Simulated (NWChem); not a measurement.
|  | SMILES | formula | geometry optimised at |
|---|---|---|---|
| A | O=C[Si@@H](O)F | CH3FO2Si | PBE0/def2-SVP |
| B | [SiH2](CO)F | CH5FOSi | PBE0/def2-SVP |
| C | N#CC1OCC=1 | C4H3NO | PBE0/def2-SVP |
| D | C(=N\C=O)/C#C | C4H3NO | PBE0/def2-SVP |

Problem. Rank by dipole moment, lowest first, as NWChem gives it at PBE/def2-TZVP. Flexible species stand in one conformer each, which need not be the lowest.

Solution. A (1.64 D), B (2.28 D), D (2.92 D), C (4.51 D)
